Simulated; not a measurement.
Cost and result up the ladder for CdMe(SeMe) (C2H6CdSe) (10 atoms). The state is a singlet with charge 0. Geometry: PBE-D4/def2-SVP.

Cartesian coordinates in Å:
```
Cd -0.018 0.699 -0.687
C 1.240 0.423 -2.378
H 0.934 -0.484 -2.936
H 2.293 0.310 -2.053
H 1.164 1.301 -3.049
Se -1.503 1.051 1.280
C -1.073 -0.600 2.297
H -1.341 -1.508 1.727
H -1.690 -0.559 3.213
H -0.007 -0.632 2.586
```

The program on 4 threads of Intel Xeon on a shared host. Times are rough, and most runs start from the orbitals of an earlier one. ωB97M-V/def2-TZVP serves as the yardstick here, not as an exact answer. Differences are given only for rows in sets of like size (and for xTB, whose basis is part of the method), since another set adds its own error. Binding counts from free atoms at the same level (Cd singlet, C triplet, H doublet, Se triplet; other spins of the atoms weren't run), without zero-point energy or a counterpoise term.

In the def2 sets Cd takes a core potential; there is no spin–orbit coupling. B3LYP takes the VWN-RPA correlation. HSE06 is defined as in plane-wave codes, on full-range PBE exchange. Correlated methods freeze 11 core orbitals; core or outer-core shells of Cd, Se are correlated, in sets that lack core-valence functions. The rows differ in basis, and correlated rows in double-zeta sets carry the largest basis error.

Correlated methods converge slowly with the basis, most of all in double-zeta sets.

```csv
level,functions,wall time
PBE-D4/def2-SVP,121,2.5 s
PBE-D4/def2-TZVP,186,3 s
BLYP-D4/def2-TZVP,186,4.2 s
PBE0-D4/def2-TZVP,186,5.5 s
HSE06-D4/def2-TZVP,186,5.5 s
B3LYP-D4/def2-TZVP,186,6 s
PBE0-D4/def2-SVP,121,6 s
HF/def2-TZVP,186,6 s
r2SCAN-D4/def2-TZVP (with forces),186,7 s
r2SCANh-D4/def2-TZVP,186,8 s
MP2/def2-TZVP,186,8 s
ωB97M-V/def2-TZVP,186,13 s
CCSD(T)/def2-SVP,121,36 s
```

Problem. Estimate what each level gives for the binding energy per atom (eV).

Solution. 
```csv
level,binding energy per atom (eV),difference from ωB97M-V/def2-TZVP (eV)
PBE-D4/def2-SVP,3.35,–
PBE-D4/def2-TZVP,3.33,0.05
BLYP-D4/def2-TZVP,3.25,-0.04
PBE0-D4/def2-TZVP,3.30,0.01
HSE06-D4/def2-TZVP,3.30,0.01
B3LYP-D4/def2-TZVP,3.27,-0.02
PBE0-D4/def2-SVP,3.32,–
HF/def2-TZVP,2.41,-0.88
r2SCAN-D4/def2-TZVP (with forces),3.30,0.02
r2SCANh-D4/def2-TZVP,3.29,0.00
MP2/def2-TZVP,3.20,-0.09
ωB97M-V/def2-TZVP,3.29,0.00
CCSD(T)/def2-SVP,3.13,–
```
